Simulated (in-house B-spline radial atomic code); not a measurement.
## RPA and G0W0 on CAM-B3LYP: Ac IV (Ac3+)

Configuration [Xe] 4f14 5d10 6s2 6p6, mean-field start CAM-B3LYP. Computed with a B-spline radial code for spherical atoms: all electrons, scalar-relativistic (spin-free one-electron X2C), finite nucleus, each spin shell either full or empty, empty states to l = 9 with an (l + 1/2)⁻⁴ tail; G0W0 by contour deformation at full frequency.

Without the two-electron picture change, the correlation of inner shells comes somewhat too large for so heavy an element.

Spin-orbit coupling, left out, splits p levels strongly here.

Command:
```bash
python run_gw.py task.json out
```
Settings (radii: box in bohr, nucleus in fm):
```
Z                        89
electrons                86
configuration            [Xe] 4f14 5d10 6s2 6p6
hamiltonian              x2c
method                   camb3lyp
lmax                     9
rms_radius               5.66974
spin_polarised           False
box_radius               14.14
intervals                67
```

Cost of the run: 5.8 s on 1 thread of Arm Neoverse V1 (shared host).

Energies (hartree):

```tsv
term	value
mean-field total	-25711.92993
Hartree-Fock functional on these orbitals	-25703.59112
direct second order	-8.6203
second-order exchange	2.1226
SOSEX correction	2.0164
```

Problem. What is the RPA correlation energy, and what remains with SOSEX?

Solution. RPA gives -7.6791 hartree (-2.43 eV per electron); RPA + SOSEX gives -5.6627, and the second-order doubles -6.4977 hartree (no singles). RPA lacks exchange-type terms and so overcorrelates at short range.

Quasi-particle levels (eV):

```
level  occupied  mean field  Σx - vxc     Σc  QP weight     G0W0
   6p       yes      -44.35     -2.10      ?          ?        ?
   7s        no     -18.774      2.38  -1.17      0.979  -17.563
```

G0W0 = mean field + (Σx - vxc) + Σc, with Σc (partial-wave tail included) taken at the quasi-particle energy. Only the outer levels were computed. Levels of low weight are left out.

Problem. Where does G0W0 put 6p?

Solution. At -47.38 eV, with Σc = -0.93 eV and a quasi-particle weight of 0.951. The tabulated removal energy is 44.8 ± 1.4 eV (NIST, semi-empirical); the calculation leaves out spin-orbit coupling, Breit and QED terms, and what these don't explain is the method's own error.
